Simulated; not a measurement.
Reaction (isomerisation): `C[SiH2]N[SiH2]F` → `F[SiH2]NC[SiH3]`

Calculated with an electronic-structure code (gas phase, PBE0-D4/def2-TZVP geometries, no zero-point term in ΔE). CCSD(T)/CBS is the MP2 limit (def2-TZVPP, def2-QZVPP) plus CCSD(T) − MP2 in def2-TZVPP, frozen cores. Each species was taken in one conformer, which may not be the lowest.

```json
{"species": "`C[SiH2]N[SiH2]F`", "CCSD(T)/CBS(def2) energy (Eh)": "-775.65602"}
{"species": "`F[SiH2]NC[SiH3]`", "CCSD(T)/CBS(def2) energy (Eh)": "-775.59497"}
```

Problem. Work out ΔE.

Solution. ΔE = (-775.59497) − (-775.65602) = 0.06105 Eh = +160.3 kJ/mol.

Largest T1 diagnostic among the species: 0.011.

From PBE to PBE0 (25 % exact exchange), in def2-TZVPP and without D4, ΔE moves by +5.3 kJ/mol.

Wall times of runs on species here: CCSD(T)/def2-TZVPP single point (2 runs), 86 s to 4.8 min each. They ran on 4 threads of Arm Neoverse V1 or Intel Xeon 6975P-C. Shared hosts; development build.
